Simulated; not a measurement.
`O=C[S][GaH2]` and `O=CSB[SiH3]` differ in one atom or group.

PBE0-D4/def2-TZVP geometries, multiplicity 1. Each molecule was computed in one conformer, which needn't be the lowest.

Scalar relativity is left out up to krypton.

```tsv
property	`O=C[S][GaH2]`
HOMO–LUMO gap (PBE/def2-TZVPP) / eV	3.60
size of the dipole moment (B3LYP/def2-TZVPP) / D	3.40
HOMO–LUMO gap (PBE0/def2-TZVPP) / eV	5.86
size of the dipole moment (PBE/def2-TZVPP) / D	3.13
LUMO energy (B3LYP/def2-TZVPP) / eV	-2.28
HOMO energy (PBE0/def2-TZVPP) / eV	-7.88
```

Q: What does the change do to each property? (An estimate is asked.)

A: the program gave:
```csv
property,`O=CSB[SiH3]`,shift
HOMO–LUMO gap (PBE/def2-TZVPP) / eV,3.24,-0.36
size of the dipole moment (B3LYP/def2-TZVPP) / D,1.95,-1.45
HOMO–LUMO gap (PBE0/def2-TZVPP) / eV,5.56,-0.30
size of the dipole moment (PBE/def2-TZVPP) / D,1.68,-1.45
LUMO energy (B3LYP/def2-TZVPP) / eV,-2.58,-0.30
HOMO energy (PBE0/def2-TZVPP) / eV,-7.98,-0.10
```

With PBE0 the HOMO falls by 0.10 eV and the LUMO falls by 0.41 eV, so the gap narrows by about 0.31 eV. PBE moves the HOMO by -0.18 eV and ωB97M-V by -0.04 eV. Dipoles are sizes alone; their direction can turn.

B3LYP here is the variant with VWN-RPA as its local correlation; programs differ in this.

Wall times of runs on species here (7 to 10 atoms): PBE0-D4/def2-TZVPP single point (2 runs), 1.6 to 4.2 s each on 2 to 4 threads; PBE0-D4/def2-TZVP vibrational analysis, 2.2 min on 2 threads. They ran on AMD EPYC 9R45 or Arm Neoverse V1. The hosts were shared with other jobs. The program was a development build.
